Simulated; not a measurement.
All-electron atom: K in [Ar] 4s1.

Method: Dirac Kohn-Sham, BLYP, spin-unpolarised, spherical densities, finite nucleus; Fermi nuclear charge, rms radius 3.4349 fm; computed with a radial shooting solver on a logarithmic mesh with Libxc functionals.

Energy parts (Ry):
total: -1204.62507
kinetic: 1213.05955
electron-nucleus: -2867.67907
Hartree: 517.18089
exchange-correlation: -67.18645

Orbitals (lengths in bohr, moments of r in powers of bohr; <r^-3> diverges for s and p1/2):
| orbital | occ. | eigenvalue (Ry) | <r^2> | <1/r> | <r^-3> |
|---|---|---|---|---|---|
| 1s1/2 | 2 | -258.9670 | 0.008836 | 18.72 | - |
| 2s1/2 | 2 | -25.95912 | 0.1784 | 3.804 | - |
| 2p1/2 | 2 | -20.72981 | 0.1511 | 3.727 | - |
| 2p3/2 | 4 | -20.51688 | 0.1532 | 3.691 | 153.0 |
| 3s1/2 | 2 | -2.57630 | 1.866 | 1.102 | - |
| 3p1/2 | 2 | -1.37812 | 2.445 | 0.9611 | - |
| 3p3/2 | 4 | -1.35833 | 2.477 | 0.9538 | 14.32 |
| 4s1/2 | 1 | -0.16500 | 28.20 | 0.2620 | - |
| 4p1/2 | 0 | -0.05110 | 64.62 | 0.1735 | - |
| 4p3/2 | 0 | -0.05055 | 65.28 | 0.1726 | 0.4010 |

The highest occupied level is 4s1/2 at -2.245 eV. The density falls to 0.001 e/bohr^3 at r = 4.40 bohr. The electron density at the nucleus is 5194 e/bohr^3. For comparison, the ionisation energy in NIST's Atomic Spectra Database is 4.341 eV (measured). In exact Kohn-Sham theory the highest level is minus the ionisation energy, but local and semilocal functionals leave it too shallow, through self-interaction and a potential that decays too fast; potentials with the right tail come closer. Summed over all electrons, <r^2> = 48.01 bohr^2, which gives a Langevin (diamagnetic) susceptibility term of -38 x 10^-6 cm^3/mol.

Run on one thread of a shared host, so times are rough (Arm Neoverse N1): 0.12 s of CPU time, 0.12 s wall, 16 iterations on 2381 mesh points.

Beside tabulated values, note that spin-unpolarised runs miss the spin-polarisation part of the exchange energy of open shells.
